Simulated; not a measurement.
All-electron atom: the moscovium ion Mc0.7+ in [Rn] 5f14 6d10 7s(up 1, down 0.3) 7p3 (fractional occupations, a model configuration). Calculated with a radial shooting solver on a logarithmic mesh with Libxc functionals: scalar-relativistic Kohn-Sham, PBE, spin-polarised, spherical densities, point nucleus; open shells are filled with parallel spins first (spin-orbit coupling, left out, can overturn this in heavy ions).

Radial electron density D(r) = 4 pi r^2 rho(r):

```
   r/bohr * D(r) (the largest magnitude, 242, reaches the edge; | marks zero)
 0.001131 |                     *
 0.001327 |                       *
 0.001558 |                          *
 0.001828 |                              *
 0.002145 |                                 *
 0.002497 |                                   *
  0.00293 |                                      *
 0.003439 |                                        *
 0.004035 |                                         *
 0.004736 |                                         *
 0.005557 |                                         *
 0.006522 |                                       *
 0.007592 |                                     *
  0.00891 |                                   *
  0.01046 |                                  *
  0.01227 |                                  *
   0.0144 |                                    *
   0.0169 |                                        *
  0.01983 |                                             *
  0.02308 |                                                  *
  0.02709 |                                                      *
  0.03179 |                                                      *
   0.0373 |                                                   *
  0.04378 |                                              *
  0.05137 |                                           *
  0.06029 |                                            *
  0.07018 |                                                 *
  0.08236 |                                                      *
  0.09665 |                                                     *
   0.1134 |                                              *
   0.1331 |                                       *
   0.1562 |                                     *
   0.1833 |                                         *
   0.2134 |                                          *
   0.2504 |                                    *
   0.2939 |                         *
   0.3449 |                  *
   0.4047 |                 *
   0.4749 |                  *
   0.5573 |                *
   0.6488 |            *
   0.7614 |         *
   0.8935 |      *
    1.049 |     *
     1.23 |   *
    1.444 |  *
    1.694 | *
    1.973 |*
    2.315 |*
    2.717 |*
    3.188 *
    3.741 *
     4.39 *
    5.152 *
    5.998 *
    7.038 *
     8.26 *
    9.693 *
```

D(r) has 5 maxima, at r = 0.00462, 0.0293, 0.0871, 0.203, 0.467 bohr, and minima at 0.0115, 0.0526, 0.148, 0.386 bohr, inside which lie 1.77, 10.41, 30.18, 62.89 electrons.

Cost: the calculation behind this needed 0.42 s (wall time) on one thread (processor not recorded).
